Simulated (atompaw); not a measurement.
**What one change does to a pseudopotential (Cm (Z = 96), PAW (atompaw))**

atompaw 4.2.0.5 input, output lines left out:

```
Cm 96
LDA-PW scalarrelativistic loggrid 2001 logderivrange -6 5 276
7 7 6 5 0 0
7 1 0
6 2 1
5 3 7
0 0 0
c
c
c
c
c
v
v
c
c
c
c
v
v
c
c
c
v
c
v
3
3.00 2.50 2.50 3.00
n
n
y
4.1
n
y
2.85
n
modrrkj vanderbiltortho sinc
bessel
2.10
3.00
2.90
2.50
3.00
3.00
1.55
1.55
```

Change: all radii scaled by about 1.22 (s 2.56, p 3.54, d 3.66, f 1.90 bohr); local potential bessel scheme, radius 3.04 bohr; augmentation sinc compensation charge, radius 3.04 bohr; PAW radius 3.66 bohr; waves and projectors: modrrkj vanderbiltortho; core correction smooth core density matched at 3.66 bohr.

Cutoffs: the cutoffs (Ry, on a coarse ladder) from which the occupation-weighted sum of valence levels, in a spherical-Bessel basis at the reference potential, stays within 10 and 1 mRy of its value at 400 Ry; they do not see the model core or the augmentation charge, which bear on the density cutoff.

Q: What does the change do?

A: The potential gets softer (70 Ry and 110 Ry → 45 Ry and 80 Ry); neither file shows a bound ghost. A larger radius leaves more room for a smooth pseudo-wave, so fewer plane waves are needed.

```csv
quantity,base,changed
"cutoff, loose",70 Ry,45 Ry
"cutoff, tight",110 Ry,80 Ry
loose cutoff by channel (10 mRy a level),"s 10 Ry, p 8 Ry, d 8 Ry, f 45 Ry","s 8 Ry, p 6 Ry, d 6 Ry, f 30 Ry"
bound ghosts,none,none
lowest overlap eigenvalue by channel,"s 0.65, p 0.78, d 0.66, f 1.00","s 1.00, p 0.99, d 0.59, f 1.00"
```

 The cutoffs see the waves, projectors and local potential, not the compensation charge or the core.

Two timed runs behind this needed 14 s of wall time each, on one thread (processor not recorded).
